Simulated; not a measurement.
Results of a calculation; reference values are marked as such.
All-electron atom: Rf3+ in [Rn] 5f14 7s1 (the NIST ground configuration). Level of theory: scalar-relativistic Kohn-Sham, PBE, spin-unpolarised, spherical densities, finite nucleus; Fermi nuclear charge, rms radius 5.95 fm (estimated from 0.836 A^(1/3) + 0.57 fm) (a radial shooting solver on a logarithmic mesh with Libxc functionals).

Unscreened Slater integrals over Kohn-Sham orbitals (eV).

\begin{tabular}{lr}
integral & value \\ \hline
F0(7s,7s) & 9.0492 \\
F0(7s,5f) & 11.411 \\
G3(7s,5f) & 0.64017 \\
F0(7s,6p) & 10.855 \\
G1(7s,6p) & 1.3362 \\
F0(7s,6s) & 11.185 \\
G0(7s,6s) & 0.51469 \\
F0(5f,5f) & 26.496 \\
F2(5f,5f) & 13.229 \\
F4(5f,5f) & 8.6853 \\
F6(5f,5f) & 6.3981 \\
F0(5f,6p) & 19.749 \\
F2(5f,6p) & 8.2973 \\
G2(5f,6p) & 4.8535 \\
G4(5f,6p) & 3.6694 \\
F0(5f,6s) & 23.248 \\
G3(5f,6s) & 6.8017 \\
F0(6p,6p) & 17.094 \\
F2(6p,6p) & 9.3752 \\
F0(6p,6s) & 18.813 \\
G1(6p,6s) & 11.319 \\
F0(6s,6s) & 21.493 \\
\end{tabular}

Cost: the run behind this needed 0.16 s of wall time on one thread (processor not recorded).
